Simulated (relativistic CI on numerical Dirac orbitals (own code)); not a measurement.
# What each ingredient does to the levels of Rg LIV

Base calculation: Dirac-Coulomb-Breit CI, separate exchange-only KLI orbitals for each configuration, model QED (radiative potential, 1s self-energy scaled to tabulated hydrogen-like ionisation energies up to Z = 110 and extrapolated), unscaled Slater integrals.

Configuration list (outside the closed core [Ar] 3d10): 4s2.4p6.4d10.4f12, 4s2.4p6.4d9.4f13, 4s2.4p6.4d10.4f11.5s, 4s2.4p6.4d8.4f14, 4s2.4p6.4d10.4f10.5s2, 4s2.4p5.4d10.4f13, 4s2.4p6.4d10.4f11.5p, 4s2.4p6.4d10.4f10.5s.5p, 4s2.4p6.4d9.4f12.5s, 4s2.4p4.4d10.4f14, 4s2.4p6.4d8.4f13.5s, 4s.4p6.4d10.4f13, 4s2.4p6.4d10.4f11.5f, 4s2.4p5.4d10.4f11.5s2, 4p6.4d10.4f14, 4s.4p6.4d9.4f14. Levels of other configurations are missing.

Variants: (1) only the first configuration. Shifts of the energy above 4s2.4p6.4d10.4f12 3H_6, in eV, for the lowest level and the first level of each name with at least 55 % of one term (blank where a level changes its place among those of its configuration and J or its character, or is not in the variant):

```tsv
Level	Base	Δ(1)
4s2.4p6.4d10.4f12 3H_6	0.000	0.000
4s2.4p6.4d10.4f12 3F_4	2.022	+0.225
4s2.4p6.4d10.4f12 3P_0	23.575	+1.086
4s2.4p6.4d10.4f12 3H_5	35.414	-0.016
4s2.4p6.4d10.4f12 3F_3	38.852	+0.172
4s2.4p6.4d10.4f12 3P_2	46.077	+0.378
4s2.4p6.4d10.4f12 1I_6	47.602	+0.017
4s2.4p6.4d10.4f12 3P_1	50.989	+0.509
4s2.4p6.4d10.4f12 3H_4	73.203	+0.058
4s2.4p6.4d10.4f12 1S_0	96.983	+1.167
4s2.4p6.4d10.4f11.5s 5I°_8	436.884	
4s2.4p6.4d10.4f11.5s 3I°_7	439.926	
4s2.4p6.4d10.4f11.5s 3D°_3	455.421	
4s2.4p6.4d10.4f11.5s 5I°_7	472.553
```

At this charge energies of transitions that change n are usually good to better than 1 %, and those within a shell (Δn = 0) to a few per cent.

Ionisation energy from the two ground configurations alone: base 3110.06 eV.

LS names give the leading component of a level, which can be under half, so a name can repeat, a term be missing and a line seem to break the LS rules.

Run times: of two timed runs behind this, the shorter took 0.07 s of wall time and the longer 2.2 s, on one thread (processor not recorded).
